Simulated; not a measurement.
The numbers below are computed, except where a source is named.
Md XV, configuration [Hg] 5f6 6p1 (the NIST ground configuration).

Code: a radial shooting solver on a logarithmic mesh with Libxc functionals. Model: scalar-relativistic Kohn-Sham, PBEsol, spin-polarised, spherical densities, finite nucleus; open shells are filled with parallel spins first (spin-orbit coupling, left out, can overturn this in heavy ions); Fermi nuclear charge, rms radius 5.89 fm (estimated from 0.836 A^(1/3) + 0.57 fm).

Energy parts (eV):
part                       energy
total                  -967157.89
kinetic                1188538.63
electron-nucleus      -2472232.56
Hartree                 331290.16
exchange-correlation    -14754.12

Orbitals (lengths in bohr, moments of r in powers of bohr; <r^-3> diverges for s and p1/2):
[
 {"orbital": "1s up", "occ.": "1", "eigenvalue (eV)": "-146437.6", "<1/r>": "146.7", "<r^-3>": "-"},
 {"orbital": "1s down", "occ.": "1", "eigenvalue (eV)": "-146437.5", "<1/r>": "146.7", "<r^-3>": "-"},
 {"orbital": "2s up", "occ.": "1", "eigenvalue (eV)": "-28634.63", "<1/r>": "34.65", "<r^-3>": "-"},
 {"orbital": "2s down", "occ.": "1", "eigenvalue (eV)": "-28634.52", "<1/r>": "34.65", "<r^-3>": "-"},
 {"orbital": "2p up", "occ.": "3", "eigenvalue (eV)": "-22967.68", "<1/r>": "27.27", "<r^-3>": "71420"},
 {"orbital": "2p down", "occ.": "3", "eigenvalue (eV)": "-22967.55", "<1/r>": "27.27", "<r^-3>": "71420"},
 {"orbital": "3s up", "occ.": "1", "eigenvalue (eV)": "-7640.863", "<1/r>": "12.64", "<r^-3>": "-"},
 {"orbital": "3s down", "occ.": "1", "eigenvalue (eV)": "-7639.501", "<1/r>": "12.64", "<r^-3>": "-"},
 {"orbital": "3p up", "occ.": "3", "eigenvalue (eV)": "-6100.387", "<1/r>": "10.60", "<r^-3>": "17980"},
 {"orbital": "3p down", "occ.": "3", "eigenvalue (eV)": "-6098.935", "<1/r>": "10.60", "<r^-3>": "17990"},
 {"orbital": "3d up", "occ.": "5", "eigenvalue (eV)": "-4950.980", "<1/r>": "9.712", "<r^-3>": "1816"},
 {"orbital": "3d down", "occ.": "5", "eigenvalue (eV)": "-4949.803", "<1/r>": "9.713", "<r^-3>": "1817"},
 {"orbital": "4s up", "occ.": "1", "eigenvalue (eV)": "-2244.195", "<1/r>": "5.546", "<r^-3>": "-"},
 {"orbital": "4s down", "occ.": "1", "eigenvalue (eV)": "-2243.256", "<1/r>": "5.545", "<r^-3>": "-"},
 {"orbital": "4p up", "occ.": "3", "eigenvalue (eV)": "-1742.433", "<1/r>": "4.743", "<r^-3>": "4976"},
 {"orbital": "4p down", "occ.": "3", "eigenvalue (eV)": "-1741.595", "<1/r>": "4.743", "<r^-3>": "4975"},
 {"orbital": "4d up", "occ.": "5", "eigenvalue (eV)": "-1304.441", "<1/r>": "4.277", "<r^-3>": "466.8"},
 {"orbital": "4d down", "occ.": "5", "eigenvalue (eV)": "-1303.498", "<1/r>": "4.278", "<r^-3>": "466.7"},
 {"orbital": "4f up", "occ.": "7", "eigenvalue (eV)": "-864.9654", "<1/r>": "3.940", "<r^-3>": "108.2"},
 {"orbital": "4f down", "occ.": "7", "eigenvalue (eV)": "-863.5879", "<1/r>": "3.941", "<r^-3>": "108.2"},
 {"orbital": "5s up", "occ.": "1", "eigenvalue (eV)": "-721.5841", "<1/r>": "2.589", "<r^-3>": "-"},
 {"orbital": "5s down", "occ.": "1", "eigenvalue (eV)": "-717.5141", "<1/r>": "2.598", "<r^-3>": "-"},
 {"orbital": "5p up", "occ.": "3", "eigenvalue (eV)": "-557.9373", "<1/r>": "2.207", "<r^-3>": "1333"},
 {"orbital": "5p down", "occ.": "3", "eigenvalue (eV)": "-552.9790", "<1/r>": "2.215", "<r^-3>": "1344"},
 {"orbital": "5d up", "occ.": "5", "eigenvalue (eV)": "-403.4812", "<1/r>": "1.893", "<r^-3>": "109.8"},
 {"orbital": "5d down", "occ.": "5", "eigenvalue (eV)": "-397.8693", "<1/r>": "1.900", "<r^-3>": "110.9"},
 {"orbital": "6s up", "occ.": "1", "eigenvalue (eV)": "-296.5913", "<1/r>": "1.265", "<r^-3>": "-"},
 {"orbital": "6s down", "occ.": "1", "eigenvalue (eV)": "-290.5038", "<1/r>": "1.259", "<r^-3>": "-"},
 {"orbital": "5f up", "occ.": "6", "eigenvalue (eV)": "-255.4654", "<1/r>": "1.523", "<r^-3>": "18.57"},
 {"orbital": "5f down", "occ.": "0", "eigenvalue (eV)": "-249.3631", "<1/r>": "1.527", "<r^-3>": "18.75"},
 {"orbital": "6p up", "occ.": "1", "eigenvalue (eV)": "-243.4154", "<1/r>": "1.088", "<r^-3>": "372.2"},
 {"orbital": "6p down", "occ.": "0", "eigenvalue (eV)": "-237.9924", "<1/r>": "1.077", "<r^-3>": "363.4"}
]

The highest occupied level is 6p up at -243.42 eV. The configuration is held as typed, so some empty levels lie below it. Summed over all electrons, <r^2> = 21.66 bohr^2, which gives a Langevin (diamagnetic) susceptibility term of -17.2 x 10^-6 cm^3/mol. The electron density at the nucleus is 1.494e+07 e/bohr^3 (large components only). The spin density at the nucleus is -108.8 e/bohr^3 (1s -5.5, 2s -6.7, 3s -46.2, 4s 40.3, 5s -141.5, 6s 50.8).

The calculation behind this needed 0.31 s on one thread (processor not recorded).
